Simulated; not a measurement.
All-electron atom: Cm2+ in [Hg] 5f9 6p5 (not the ground configuration).

All-electron calculation, non-relativistic Kohn-Sham, PBE, spin-polarised, spherical densities, point nucleus; open shells are filled with parallel spins first (spin-orbit coupling, left out, can overturn this in heavy ions); relativity is left out, which matters for an element this heavy. Program: a radial shooting solver on a logarithmic mesh with Libxc functionals.

Energy parts (Ry):
part                        energy
total                  -56792.8405
kinetic                 56781.9113
electron-nucleus      -134691.3944
Hartree                 22050.8115
exchange-correlation     -934.1688

Orbitals (lengths in bohr, moments of r in powers of bohr; <r^-3> diverges for s and p1/2):
[
 {"orbital": "1s up", "occ.": "1", "eigenvalue (Ry)": "-8066.647", "<r^2>": "0.0003312", "<r^-3>": "-"},
 {"orbital": "1s down", "occ.": "1", "eigenvalue (Ry)": "-8066.645", "<r^2>": "0.0003312", "<r^-3>": "-"},
 {"orbital": "2s up", "occ.": "1", "eigenvalue (Ry)": "-1411.534", "<r^2>": "0.005069", "<r^-3>": "-"},
 {"orbital": "2s down", "occ.": "1", "eigenvalue (Ry)": "-1411.529", "<r^2>": "0.005069", "<r^-3>": "-"},
 {"orbital": "2p up", "occ.": "3", "eigenvalue (Ry)": "-1367.704", "<r^2>": "0.003718", "<r^-3>": "32140"},
 {"orbital": "2p down", "occ.": "3", "eigenvalue (Ry)": "-1367.700", "<r^2>": "0.003717", "<r^-3>": "32140"},
 {"orbital": "3s up", "occ.": "1", "eigenvalue (Ry)": "-360.9159", "<r^2>": "0.03035", "<r^-3>": "-"},
 {"orbital": "3s down", "occ.": "1", "eigenvalue (Ry)": "-360.8572", "<r^2>": "0.03035", "<r^-3>": "-"},
 {"orbital": "3p up", "occ.": "3", "eigenvalue (Ry)": "-339.2712", "<r^2>": "0.02762", "<r^-3>": "7343"},
 {"orbital": "3p down", "occ.": "3", "eigenvalue (Ry)": "-339.2168", "<r^2>": "0.02762", "<r^-3>": "7344"},
 {"orbital": "3d up", "occ.": "5", "eigenvalue (Ry)": "-298.8302", "<r^2>": "0.02081", "<r^-3>": "1343"},
 {"orbital": "3d down", "occ.": "5", "eigenvalue (Ry)": "-298.7900", "<r^2>": "0.02081", "<r^-3>": "1343"},
 {"orbital": "4s up", "occ.": "1", "eigenvalue (Ry)": "-93.28811", "<r^2>": "0.1344", "<r^-3>": "-"},
 {"orbital": "4s down", "occ.": "1", "eigenvalue (Ry)": "-93.26471", "<r^2>": "0.1343", "<r^-3>": "-"},
 {"orbital": "4p up", "occ.": "3", "eigenvalue (Ry)": "-83.14372", "<r^2>": "0.1342", "<r^-3>": "1936"},
 {"orbital": "4p down", "occ.": "3", "eigenvalue (Ry)": "-83.11854", "<r^2>": "0.1342", "<r^-3>": "1935"},
 {"orbital": "4d up", "occ.": "5", "eigenvalue (Ry)": "-64.18890", "<r^2>": "0.1318", "<r^-3>": "326.9"},
 {"orbital": "4d down", "occ.": "5", "eigenvalue (Ry)": "-64.15871", "<r^2>": "0.1317", "<r^-3>": "326.9"},
 {"orbital": "4f up", "occ.": "7", "eigenvalue (Ry)": "-37.80354", "<r^2>": "0.1209", "<r^-3>": "86.21"},
 {"orbital": "4f down", "occ.": "7", "eigenvalue (Ry)": "-37.75677", "<r^2>": "0.1208", "<r^-3>": "86.20"},
 {"orbital": "5s up", "occ.": "1", "eigenvalue (Ry)": "-20.78002", "<r^2>": "0.5580", "<r^-3>": "-"},
 {"orbital": "5s down", "occ.": "1", "eigenvalue (Ry)": "-20.58260", "<r^2>": "0.5559", "<r^-3>": "-"},
 {"orbital": "5p up", "occ.": "3", "eigenvalue (Ry)": "-16.75590", "<r^2>": "0.6055", "<r^-3>": "474.6"},
 {"orbital": "5p down", "occ.": "3", "eigenvalue (Ry)": "-16.54923", "<r^2>": "0.6029", "<r^-3>": "477.8"},
 {"orbital": "5d up", "occ.": "5", "eigenvalue (Ry)": "-9.67539", "<r^2>": "0.7463", "<r^-3>": "67.15"},
 {"orbital": "5d down", "occ.": "5", "eigenvalue (Ry)": "-9.44964", "<r^2>": "0.7427", "<r^-3>": "67.73"},
 {"orbital": "5f up", "occ.": "7", "eigenvalue (Ry)": "-1.60942", "<r^2>": "1.687", "<r^-3>": "9.002"},
 {"orbital": "5f down", "occ.": "2", "eigenvalue (Ry)": "-1.37334", "<r^2>": "1.782", "<r^-3>": "8.888"},
 {"orbital": "6s up", "occ.": "1", "eigenvalue (Ry)": "-3.60252", "<r^2>": "2.889", "<r^-3>": "-"},
 {"orbital": "6s down", "occ.": "1", "eigenvalue (Ry)": "-3.40072", "<r^2>": "2.969", "<r^-3>": "-"},
 {"orbital": "6p up", "occ.": "3", "eigenvalue (Ry)": "-2.51652", "<r^2>": "3.693", "<r^-3>": "69.12"},
 {"orbital": "6p down", "occ.": "2", "eigenvalue (Ry)": "-2.34469", "<r^2>": "3.856", "<r^-3>": "65.00"}
]

The highest occupied level is 5f down at -18.685 eV. Virial ratio -V/T = 2.00019. Summed over all electrons, <r^2> = 56.76 bohr^2, which gives a Langevin (diamagnetic) susceptibility term of -45 x 10^-6 cm^3/mol.

The calculation behind this needed 0.21 s of wall time on one thread (processor not recorded).
